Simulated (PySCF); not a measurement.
Choosing a molecule for a target property.

Each SMILES stands for a single optimised conformer of the isolated species, non-relativistic unless stated; the electronic structure was computed with PySCF and density fitting.

The conformers computed, where there is a choice (atom-mapped SMILES and torsion angles):
- `[NH2:1][GeH2:2][CH2:3][C:4]([F:5])([F:6])[F:7]`: N1–Ge2–C3–C4 53°, Ge2–C3–C4–F5 57°, H–N1–Ge2–C3 66°, H–N1–Ge2–C3 -58°
- `[CH2:1]=[CH:2][O:3][SiH2:4][NH:5][CH3:6]`: C1–C2–O3–Si4 -168°, C2–O3–Si4–N5 79°, O3–Si4–N5–C6 71°
- `[CH3:1][SiH2:2][NH:3][C:4]([CH3:5])=[O:6]`: C1–Si2–N3–C4 -63°, Si2–N3–C4–C5 -179°

The conformers of `N#C[C@@H]1CC[C@@H](F)C1` aren't listed.

(1) Wanted: static isotropic polarisability between 68 au and 76 au (PBE0/def2-SVPD) and lowest triplet excitation (Tamm–Dancoff) above 5.5 eV (TDA PBE0/def2-SVPD), at PBE0-D3(BJ)/def2-SVP geometries. Which candidate meets both?
A. `[NH2][GeH2][CH2]C(F)(F)F`
B. `C[SiH2]NC(C)=O`
C. `N#C[C@@H]1CC[C@@H](F)C1`
D. `C=CO[SiH2]NC`

## Answers

(1) C. Computed values:
```csv
species,static isotropic polarisability,lowest triplet excitation (Tamm–Dancoff)
[NH2][GeH2][CH2]C(F)(F)F,65.9 au,5.95 eV
N#C[C@@H]1CC[C@@H](F)C1,71.0 au,6.24 eV
C[SiH2]NC(C)=O,75.0 au,5.09 eV
C=CO[SiH2]NC,77.9 au,4.18 eV
```

Timing: 4 timed runs behind this (TDDFT PBE0/def2-SVPD; inputs of 13 to 16 atoms) took 90 s to 5 min of wall time each, on one thread of various Arm Neoverse processors (where recorded). Some hosts were shared with other jobs, which can slow a run.
